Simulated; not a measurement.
Values are calculated unless marked as measured or tabulated.
Th VI, 85 electrons, occupied as [Hg] 6p5. Level of theory: scalar-relativistic Kohn-Sham, PBE, spin-unpolarised, spherical densities, finite nucleus; Fermi nuclear charge, rms radius 5.7848 fm (a radial shooting solver on a logarithmic mesh with Libxc functionals).

Normalised radial functions P(r) = r R(r), r in bohr:

r              5d
0.001348   0.0001
0.001556   0.0001
0.001798   0.0001
0.002076   0.0002
0.002417   0.0002
0.002791   0.0003
0.003223   0.0005
0.003723   0.0007
0.004334   0.0011
0.005005   0.0016
0.00578    0.0023
0.006675   0.0034
0.007771   0.0050
0.008975   0.0073
0.01036    0.0104
0.01197    0.0150
0.01394    0.0218
0.01609    0.0308
0.01859    0.0432
0.02146    0.0600
0.02499    0.0837
0.02886    0.1130
0.03333    0.1501
0.03849    0.1953
0.04481    0.2514
0.05175    0.3102
0.05976    0.3698
0.06902    0.4227
0.08035    0.4595
0.0928     0.4626
0.1072     0.4206
0.1238     0.3229
0.1441     0.1558
0.1664    -0.0525
0.1922    -0.2828
0.2219    -0.4937
0.2584    -0.6402
0.2984    -0.6585
0.3446    -0.5325
0.398     -0.2664
0.4633     0.1230
0.5351     0.5251
0.618      0.8810
0.7137     1.1233
0.8308     1.2139
0.9595     1.1458
1.108      0.9668
1.28       0.7337
1.49       0.4886
1.721      0.2962
1.987      0.1586
2.295      0.0739
2.672      0.0278
3.085      0.0092
3.563      0.0025
4.115      0.0005
4.791      0.0001
5.533      0.0000

5d: eigenvalue -138.10 eV, 2 radial nodes at r = 0.161, 0.443 bohr, <r> = 0.925 bohr, 90 % of the charge inside 1.35 bohr.

Time and hardware: the calculation behind this needed 0.2 s of wall time on one thread (processor not recorded).
